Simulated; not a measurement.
Computed with an electronic-structure code on PBE0-D4/def2-TZVP structures; ΔE is electronic, products minus reactants. CBS: MP2 limit from def2 TZ/QZ plus the TZ coupled-cluster correction, frozen cores. This one scheme is used for every species. DFT in def2-TZVPP. B3LYP here is the variant with VWN-RPA as its local correlation; programs differ in this. HSE06 is defined as in plane-wave codes. For Ge outer-core shells are correlated without core-valence functions, which leaves a few kJ/mol of doubt a bond. Scalar relativity is left out up to krypton. One conformer a species, not always the lowest.

Reaction (redistribution): `[F][AlH][CH2][GeH3]` + `FBS` → `F[BH][AlH][F]` + `S[CH2][GeH3]`

```tsv
level	ΔE (kcal/mol)	difference from CCSD(T)/CBS
LDA (SPW92)	48.4	1.5
revPBE-D4	45.3	-1.6
BLYP-D4	45.5	-1.4
r2SCAN-D4	49.8	2.9
B97M-V	50.7	3.8
PBE0-D4	47.0	0.1
B3LYP-D4	46.4	-0.5
r2SCANh-D4	49.7	2.8
r2SCAN0-D4	49.6	2.7
HSE06-D4	47.0	0.1
BHLYP-D4	47.2	0.3
CAM-B3LYP-D4	46.9	0.0
ωB97X-V	45.9	-1.0
ωB97M-V	47.8	0.9
B2PLYP	47.6	0.7
PBE-QIDH	48.4	1.5
PBE	46.3	-0.6
revPBE	45.5	-1.4
BLYP	45.6	-1.3
r2SCAN	49.8	2.9
PBE0	47.0	0.1
B3LYP	46.5	-0.4
r2SCANh	49.7	2.8
r2SCAN0	49.6	2.7
HSE06	47.0	0.1
CAM-B3LYP	46.9	0.0
LC-ωPBE	46.7	-0.2
RPA@PBE/def2-TZVPP	44.9	-2.0
MP2/def2-SVP	52.0	5.1
CCSD/def2-SVP	49.2	2.3
CCSD(T)/def2-SVP	49.6	2.7
HF/def2-TZVPP	45.9	-1.0
SCS-MP2/def2-TZVPP	47.5	0.6
CCSD/def2-TZVPP	47.0	0.1
CCSD(T)/def2-TZVPP	47.4	0.5
HF/def2-QZVPP	45.7	-1.2
MP2/def2-QZVPP	49.2	2.3
SCS-MP2/def2-QZVPP	47.2	0.3
HF/CBS(def2)	45.6	-1.3
CCSD/CBS(def2)	46.5	-0.4
CCSD(T)/CBS	46.9	0
```

Largest T1 diagnostic among the species: 0.014.

From BLYP to BHLYP (50 % exact exchange), in def2-TZVPP and without D4, ΔE moves by +1.5 kcal/mol. At CCSD(T), def2-SVP lies +2.7 kcal/mol from the extrapolated value and def2-TZVPP +0.5 kcal/mol. In def2-TZVPP, CCSD(T) changes the Hartree–Fock value by +1.5 kcal/mol (the triples alone add +0.4 kcal/mol) and MP2 changes it by +3.7 kcal/mol.

CCSD(T)/CBS has its own doubt, a few kJ/mol and more with outer-core shells, so smaller differences from it don't rank the levels.

Wall times of runs on species here (5 to 10 atoms): revPBE-D4/def2-TZVPP single point (4 runs), 0.55 to 3 s each on 2 to 4 threads; BHLYP-D4/def2-TZVPP single point (4 runs), 0.7 to 5 s each on 2 to 4 threads; B3LYP-D4/def2-TZVPP single point (4 runs), 0.9 to 7 s each on 2 to 4 threads; r2SCANh-D4/def2-TZVPP single point (4 runs), 1.2 to 8 s each on 2 to 4 threads; MP2/def2-QZVPP single point (3 runs), 8 to 37 s each on 2 to 4 threads; CCSD(T)/def2-QZVPP single point, 3.1 min on 2 threads. They ran on Arm Neoverse V1 or Arm Neoverse V2 (where recorded). Some hosts were shared, so the times are rough. The program was a development build.
